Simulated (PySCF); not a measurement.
B3LYP has the VWN-RPA correlation part, as in Gaussian. 

Method: B3LYP-D3(BJ)/def2-TZVP run with PySCF.

```python
import json, numpy as np
from pyscf import gto, dft
from fastk import lowrank_exchange
atoms = """
N      2.125359     0.846681     0.180677
C      1.155524     0.228931     0.167831
C     -0.079052    -0.537094     0.176699
S     -1.546919     0.450361    -0.304788
H     -0.015919    -1.342363    -0.555311
H     -0.227731    -0.987010     1.157389
H     -1.453537     1.340113     0.697028
"""
def scf(charge, spin, dm0=None):
    mol = gto.M(atom=atoms, basis='def2-tzvp', ecp={}, charge=charge, spin=spin, verbose=4, max_memory=5040)
    mf = dft.KS(mol, xc='b3lyp').density_fit(auxbasis="def2-universal-jkfit")
    mf.disp = 'd3bj'
    mf.grids.level = 3
    mf.conv_tol = 1e-8
    mf.max_cycle = 60
    mf.kernel(dm0)
    if not mf.converged:
        mf = mf.newton().run(mf.mo_coeff, mf.mo_occ).undo_soscf()
    return mf
mf = scf(0, 0)
lowrank_exchange(mf)  # same exchange matrices as the stock routine, built faster for response steps
e, occ = np.ravel(mf.mo_energy), np.ravel(mf.mo_occ)
ev = 27.211386245988
occupied, empty = np.sort(e[occ > 0]) * ev, np.sort(e[occ == 0]) * ev
print("highest occupied levels (eV):", np.round(occupied[-6:], 3))
print("lowest empty levels (eV):", np.round(empty[:6], 3))
res = dict(converged=bool(mf.converged), energy=mf.e_tot, dispersion=float(mf.get_dispersion()) if mf.do_disp() else 0.0, nlc=bool(mf.do_nlc()), nao=mf.mol.nao, cycles=mf.cycles,
           occupied=occupied[-8:].tolist(), empty=empty[:8].tolist(), dipole=mf.dip_moment().tolist(), s2=float(mf.spin_square()[0]),
           mulliken=mf.mulliken_pop(verbose=3)[1].tolist(), meta_lowdin=mf.mulliken_meta(verbose=3)[1].tolist())
mf.grids = dft.gen_grid.Grids(mf.mol).set(level=1).build()  # coarser grid for the response steps
for singlet, n in ((True, 6), (False, 3)):
    td = mf.TDA(); td.singlet = singlet; td.nstates = n; td.conv_tol = 1e-4; td.kernel(); td.analyze(verbose=3)
    res["singlets" if singlet else "triplets"] = dict(e=(td.e * ev).tolist(), converged=np.ravel(td.converged).tolist(), f=td.oscillator_strength().tolist() if singlet else None)
dm = mf.make_rdm1()
res["vertical"] = []
for charge, spin in [(1, 1)]:
    ion = scf(charge, spin, np.array([dm / 2, dm / 2]) if dm.ndim == 2 else dm.sum(0))
    res["vertical"].append(dict(charge=charge, spin=spin, energy=ion.e_tot, converged=bool(ion.converged), s2=float(ion.spin_square()[0]), homo=float(np.ravel(ion.mo_energy)[np.ravel(ion.mo_occ) > 0].max() * ev)))
json.dump(res, open("result.json", "w"))
```

Output (fastk is a local helper that only speeds up exchange builds; the second block of atomic charges is the meta-Löwdin one):

```
nuclear repulsion = 131.729695607222
number of shells = 58
number of NR pGTOs = 225
number of NR cGTOs = 148
basis = def2-tzvp
ecp = {}

******** <class 'pyscf.df.df_jk.DFRKS'> ********
method = DFRKS
initial guess = minao
damping factor = 0
level_shift factor = 0
DIIS = <class 'pyscf.scf.diis.CDIIS'>
diis_start_cycle = 1
diis_space = 8
diis_damp = 0
SCF conv_tol = 1e-08
SCF conv_tol_grad = None
SCF max_cycles = 60
direct_scf = False
XC library pyscf.dft.libxc version 7.1.2
    S. Lehtola, C. Steigemann, M. J. T. Oliveira, and M. A. L. Marques,  SoftwareX 7, 1–5 (2018)
XC functionals = b3lyp
    P. J. Stephens, F. J. Devlin, C. F. Chabalowski, and M. J. Frisch,  J. Phys. Chem. 98, 11623 (1994)
radial grids:
    Treutler-Ahlrichs [JCP 102, 346 (1995); DOI:10.1063/1.469408] (M4) radial grids

becke partition: Becke, JCP 88, 2547 (1988); DOI:10.1063/1.454033
grids dens level: 3
symmetrized grids: False
small_rho_cutoff = 0
Initial guess from minao.
tot grids = 90448
******** <class 'pyscf.df.df.DF'> ********
auxbasis = def2-universal-jkfit
Calc dispersion correction with DFTD3.
Parameters: xc=b3lyp, version=d3bj, atm=False
init E= -531.369265684477
  HOMO = -0.280865388681121  LUMO = -0.0714386317193458  gap/eV = 5.69879
cycle= 1 E= -530.979241273095  delta_E= 0.39  |g|= 0.444  |ddm|= 2.16
  HOMO = -0.25770182929262  LUMO = -0.0288661996347121  gap/eV = 6.22693
cycle= 2 E= -530.776211126905  delta_E= 0.203  |g|= 1.05  |ddm|= 1.58
  HOMO = -0.262166244745416  LUMO = -0.0216172892488306  gap/eV = 6.54567
cycle= 3 E= -531.026843165107  delta_E= -0.251  |g|= 0.0815  |ddm|= 1.11
  HOMO = -0.277974135275741  LUMO = -0.0339824357329116  gap/eV = 6.63935
cycle= 4 E= -531.028394540646  delta_E= -0.00155  |g|= 0.0317  |ddm|= 0.116
  HOMO = -0.274332995219403  LUMO = -0.0303144104370804  gap/eV = 6.64008
cycle= 5 E= -531.028622949095  delta_E= -0.000228  |g|= 0.00553  |ddm|= 0.028
  HOMO = -0.274202951002145  LUMO = -0.0301972802184162  gap/eV = 6.63973
cycle= 6 E= -531.028629545039  delta_E= -6.6e-06  |g|= 0.00234  |ddm|= 0.00712
  HOMO = -0.274227232763167  LUMO = -0.0301551544205495  gap/eV = 6.64154
cycle= 7 E= -531.028630845391  delta_E= -1.3e-06  |g|= 0.000527  |ddm|= 0.00209
  HOMO = -0.274193780523824  LUMO = -0.0301629592096963  gap/eV = 6.64042
cycle= 8 E= -531.028630907938  delta_E= -6.25e-08  |g|= 0.00011  |ddm|= 0.000482
  HOMO = -0.274206317170297  LUMO = -0.0301658367294565  gap/eV = 6.64068
cycle= 9 E= -531.028630910915  delta_E= -2.98e-09  |g|= 3.89e-05  |ddm|= 0.00014
  HOMO = -0.274200309734518  LUMO = -0.0301646278369332  gap/eV = 6.64055
Extra cycle  E= -531.028630910331  delta_E= 5.84e-10  |g|= 6.53e-05  |ddm|= 0.000116
converged SCF energy = -531.028630910331
highest occupied levels (eV): [-12.257 -10.684 -10.26   -9.514  -9.288  -7.461]
lowest empty levels (eV): [-0.821 -0.284  0.32   1.     2.107  2.322]
Calc dispersion correction with DFTD3.
Parameters: xc=b3lyp, version=d3bj, atm=False
Dipole moment(X, Y, Z, Debye): -2.44815, -1.96370,  0.78639
 ** Mulliken atomic charges  **
charge of    0N =      0.01152
charge of    1C =     -0.20377
charge of    2C =     -0.12608
charge of    3S =     -0.14318
charge of    4H =      0.15660
charge of    5H =      0.16329
charge of    6H =      0.14162
 ** Mulliken atomic charges  **
charge of    0N =     -0.21643
charge of    1C =      0.10487
charge of    2C =     -0.27461
charge of    3S =     -0.03551
charge of    4H =      0.16610
charge of    5H =      0.15820
charge of    6H =      0.09738
tot grids = 29216

******** <class 'pyscf.tdscf.rks.TDA'> for <class 'pyscf.df.df_jk.DFRKS'> ********
nstates = 6 singlet
deg_eia_thresh = 1.000e-03
wfnsym = None
conv_tol = 0.0001
eigh lindep = 1e-12
eigh level_shift = 0
eigh max_cycle = 100

Excitation energies (eV)
[5.28505592 6.08381089 6.79800949 7.25765358 7.43047467 7.58826501]

** Singlet excitation energies and oscillator strengths **
Excited State   1:      5.28506 eV    234.59 nm  f=0.0011
Excited State   2:      6.08381 eV    203.79 nm  f=0.0183
Excited State   3:      6.79801 eV    182.38 nm  f=0.0028
Excited State   4:      7.25765 eV    170.83 nm  f=0.0042
Excited State   5:      7.43047 eV    166.86 nm  f=0.0009
Excited State   6:      7.58827 eV    163.39 nm  f=0.0634

******** <class 'pyscf.tdscf.rks.TDA'> for <class 'pyscf.df.df_jk.DFRKS'> ********
nstates = 3 triplet
deg_eia_thresh = 1.000e-03
wfnsym = None
conv_tol = 0.0001
eigh lindep = 1e-12
eigh level_shift = 0
eigh max_cycle = 100

Excitation energies (eV)
[4.69362978 5.52937674 6.12287141]

** Triplet excitation energies and oscillator strengths **
Excited State   1:      4.69363 eV    264.15 nm  f=0.0000
Excited State   2:      5.52938 eV    224.23 nm  f=0.0000
Excited State   3:      6.12287 eV    202.49 nm  f=0.0000

nuclear repulsion = 131.729695607222
number of shells = 58
number of NR pGTOs = 225
number of NR cGTOs = 148
basis = def2-tzvp
ecp = {}

******** <class 'pyscf.df.df_jk.DFUKS'> ********
method = DFUKS
initial guess = minao
damping factor = 0
level_shift factor = 0
DIIS = <class 'pyscf.scf.diis.CDIIS'>
diis_start_cycle = 1
diis_space = 8
diis_damp = 0
SCF conv_tol = 1e-08
SCF conv_tol_grad = None
SCF max_cycles = 60
direct_scf = False
number electrons alpha = 19  beta = 18
XC library pyscf.dft.libxc version 7.1.2
    S. Lehtola, C. Steigemann, M. J. T. Oliveira, and M. A. L. Marques,  SoftwareX 7, 1–5 (2018)
XC functionals = b3lyp
    P. J. Stephens, F. J. Devlin, C. F. Chabalowski, and M. J. Frisch,  J. Phys. Chem. 98, 11623 (1994)
radial grids:
    Treutler-Ahlrichs [JCP 102, 346 (1995); DOI:10.1063/1.469408] (M4) radial grids

becke partition: Becke, JCP 88, 2547 (1988); DOI:10.1063/1.454033
grids dens level: 3
symmetrized grids: False
small_rho_cutoff = 0
tot grids = 90448
******** <class 'pyscf.df.df.DF'> ********
auxbasis = def2-universal-jkfit
Calc dispersion correction with DFTD3.
Parameters: xc=b3lyp, version=d3bj, atm=False
init E= -531.028630910331
  alpha nocc = 19  HOMO = -0.274209547820931  LUMO = -0.0301669057001374
  beta  nocc = 18  HOMO = -0.341320284634258  LUMO = -0.274209547820924

WARN: HOMO -0.274209547820931 >= LUMO -0.274209547820924

cycle= 1 E= -530.602439567151  delta_E= 0.426  |g|= 0.263  |ddm|= 0.576
  alpha nocc = 19  HOMO = -0.527500604529521  LUMO = -0.347373111830446
  beta  nocc = 18  HOMO = -0.52794753920651  LUMO = -0.525417008919948
  HOMO = -0.52750060453  LUMO = -0.52541700892  gap/eV = 0.05670
cycle= 2 E= -530.272498861454  delta_E= 0.33  |g|= 0.704  |ddm|= 0.936
  alpha nocc = 19  HOMO = -0.596526978399148  LUMO = -0.288396298056526
  beta  nocc = 18  HOMO = -0.581355557577896  LUMO = -0.498225781730476
  HOMO = -0.581355557578  LUMO = -0.49822578173  gap/eV = 2.26208
cycle= 3 E= -530.63445779439  delta_E= -0.362  |g|= 0.197  |ddm|= 0.811
  alpha nocc = 19  HOMO = -0.567089430804763  LUMO = -0.273148577335821
  beta  nocc = 18  HOMO = -0.545708168770436  LUMO = -0.479255875961041
  HOMO = -0.54570816877  LUMO = -0.479255875961  gap/eV = 1.80826
cycle= 4 E= -530.651853352364  delta_E= -0.0174  |g|= 0.0747  |ddm|= 0.145
  alpha nocc = 19  HOMO = -0.552282191761277  LUMO = -0.2711114245317
  beta  nocc = 18  HOMO = -0.537736858742604  LUMO = -0.474074354493059
  HOMO = -0.537736858743  LUMO = -0.474074354493  gap/eV = 1.73234
cycle= 5 E= -530.653604533247  delta_E= -0.00175  |g|= 0.061  |ddm|= 0.0589
  alpha nocc = 19  HOMO = -0.546758447507731  LUMO = -0.273283810303656
  beta  nocc = 18  HOMO = -0.541086659062943  LUMO = -0.469763931076546
  HOMO = -0.541086659063  LUMO = -0.469763931077  gap/eV = 1.94079
cycle= 6 E= -530.655490097881  delta_E= -0.00189  |g|= 0.0096  |ddm|= 0.0409
  alpha nocc = 19  HOMO = -0.54574128119846  LUMO = -0.27407936160812
  beta  nocc = 18  HOMO = -0.542873750901887  LUMO = -0.46974701160293
  HOMO = -0.542873750902  LUMO = -0.469747011603  gap/eV = 1.98988
cycle= 7 E= -530.655577746998  delta_E= -8.76e-05  |g|= 0.00397  |ddm|= 0.0138
  alpha nocc = 19  HOMO = -0.545577233592726  LUMO = -0.274547428232029
  beta  nocc = 18  HOMO = -0.543639910649603  LUMO = -0.469778205482026
  HOMO = -0.54363991065  LUMO = -0.469778205482  gap/eV = 2.00988
cycle= 8 E= -530.655598233513  delta_E= -2.05e-05  |g|= 0.00164  |ddm|= 0.00718
  alpha nocc = 19  HOMO = -0.545565704577129  LUMO = -0.274437377711774
  beta  nocc = 18  HOMO = -0.543943712403896  LUMO = -0.469734924659445
  HOMO = -0.543943712404  LUMO = -0.469734924659  gap/eV = 2.01932
cycle= 9 E= -530.655605225431  delta_E= -6.99e-06  |g|= 0.000887  |ddm|= 0.0048
  alpha nocc = 19  HOMO = -0.545556047601631  LUMO = -0.274366842903174
  beta  nocc = 18  HOMO = -0.544089643806004  LUMO = -0.46964102560241
  HOMO = -0.544089643806  LUMO = -0.469641025602  gap/eV = 2.02585
cycle= 10 E= -530.655608107492  delta_E= -2.88e-06  |g|= 0.000567  |ddm|= 0.00379
  alpha nocc = 19  HOMO = -0.545746770421985  LUMO = -0.274326027273201
  beta  nocc = 18  HOMO = -0.544310100037974  LUMO = -0.469657471516438
  HOMO = -0.544310100038  LUMO = -0.469657471516  gap/eV = 2.03140
cycle= 11 E= -530.655608946033  delta_E= -8.39e-07  |g|= 0.000119  |ddm|= 0.00269
  alpha nocc = 19  HOMO = -0.545779101107843  LUMO = -0.274319345568703
  beta  nocc = 18  HOMO = -0.544333487220096  LUMO = -0.469652971996975
  HOMO = -0.54433348722  LUMO = -0.469652971997  gap/eV = 2.03216
cycle= 12 E= -530.655608976681  delta_E= -3.06e-08  |g|= 5.14e-05  |ddm|= 0.00047
  alpha nocc = 19  HOMO = -0.545767759876582  LUMO = -0.274314470147569
  beta  nocc = 18  HOMO = -0.544316579001883  LUMO = -0.469644459255942
  HOMO = -0.544316579002  LUMO = -0.469644459256  gap/eV = 2.03193
cycle= 13 E= -530.655608980403  delta_E= -3.72e-09  |g|= 3.19e-05  |ddm|= 0.000104
  alpha nocc = 19  HOMO = -0.545780097154488  LUMO = -0.274316127153345
  beta  nocc = 18  HOMO = -0.544325589658144  LUMO = -0.469646284603311
  HOMO = -0.544325589658  LUMO = -0.469646284603  gap/eV = 2.03213
Extra cycle  E= -530.655608981755  delta_E= -1.35e-09  |g|= 2.97e-05  |ddm|= 6.3e-05
converged SCF energy = -530.655608981755  <S^2> = 0.75482154  2S+1 = 2.0048157
```

Cost: very roughly 90 core-seconds.
